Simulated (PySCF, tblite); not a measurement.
Isomers of C5H10NSi2 (doublet state). Calculated harmonic vibrations of the isolated species, GFN2-xTB (tblite), most abundant isotopes, no scaling. Against measured fundamentals such values can be off by several per cent, at times by over 20. Modes of hydrogen on silicon can be 10 to 20 % off. One conformer each. Open shells enter through the occupations alone, without spin polarisation, and single modes of such species can be off by tens of per cent.

Electronic energies: B3LYP/pcH-1 single points on the GFN2-xTB geometries (PySCF, gas phase).

```
                      SMILES  electronic energy, lowest = 0 (kJ/mol)
    C#C[Si]1[SiH2]NC[C@@H]1C                                     5.4
C#C[Si@@H]1[SiH2][N]C[C@H]1C                                    98.6
   C#C[Si@@H]1[SiH]NC[C@H]1C                                     0.0
     C#C[Si@H]1[SiH2]NC[C]1C                                    25.2
    N#C/[C]=C\[SiH2]CC[SiH3]                                    48.7
```

Question: How do GFN2-xTB zero-point energies change the relative energies?

Answer: 
```
                      SMILES  ZPE (kJ/mol)  of it from modes above 1550 cm⁻¹  electronic (kJ/mol)  with ZPE, lowest = 0 (kJ/mol)  lowest mode (cm⁻¹)  rings
   C#C[Si@@H]1[SiH]NC[C@H]1C         351.5                             184.8                  0.0                            0.0                  53      1
    C#C[Si]1[SiH2]NC[C@@H]1C         351.9                             185.2                  5.4                            5.8                  42      1
     C#C[Si@H]1[SiH2]NC[C]1C         334.4                             178.5                 25.2                            8.1                 15i      1
    N#C/[C]=C\[SiH2]CC[SiH3]         320.9                             180.2                 48.7                           18.1                 13i      0
C#C[Si@@H]1[SiH2][N]C[C@H]1C         340.5                             178.3                 98.6                           87.6                  46      1
```

The zero-point energies span 31.0 kJ/mol, from `N#C/[C]=C\[SiH2]CC[SiH3]` to `C#C[Si]1[SiH2]NC[C@@H]1C`. Slightly imaginary modes are left out of the zero-point energy: `C#C[Si@H]1[SiH2]NC[C]1C` 14.7i cm⁻¹ and `N#C/[C]=C\[SiH2]CC[SiH3]` 12.6i cm⁻¹. The order is unchanged.

Question: And how do the electronic energies of GFN2-xTB itself compare?

Answer: `C#C[Si@@H]1[SiH]NC[C@H]1C` 9.4; `C#C[Si]1[SiH2]NC[C@@H]1C` 0.0; `C#C[Si@H]1[SiH2]NC[C]1C` 54.5; `N#C/[C]=C\[SiH2]CC[SiH3]` 90.0; `C#C[Si@@H]1[SiH2][N]C[C@H]1C` 40.0 kJ/mol, lowest = 0. Against the energies above, taken from the same isomer `C#C[Si@@H]1[SiH]NC[C@H]1C`, the largest difference is 68.0 kJ/mol.

Question: What do entropy and thermal enthalpy add at 298.15 K and 1 bar (rigid rotor, harmonic oscillator, one conformer each)?

Answer: 
```tsv
SMILES	point group	symmetry number	S (J/(mol K))	H − H(0) (kJ/mol)	ZPE + H − H(0) − TS (kJ/mol)
C#C[Si@@H]1[SiH]NC[C@H]1C	C1	1	428.4	31.01	254.8
C#C[Si]1[SiH2]NC[C@@H]1C	C1	1	431.4	31.10	254.3
C#C[Si@@H]1[SiH2][N]C[C@H]1C	C1	1	437.6	32.09	242.1
```

S holds R ln(2S + 1) for the spin.

Not tabulated: `C#C[Si@H]1[SiH2]NC[C]1C` (lowest mode only 15i cm⁻¹); `N#C/[C]=C\[SiH2]CC[SiH3]` (lowest mode only 13i cm⁻¹).

Wall times with 18 atoms in the input: PySCF (5 runs), 73 s to 2.7 min each. They ran on one thread of various AMD EPYC and Arm Neoverse processors. The times give a sense of scale. The hosts were shared with other jobs, which can slow a run.
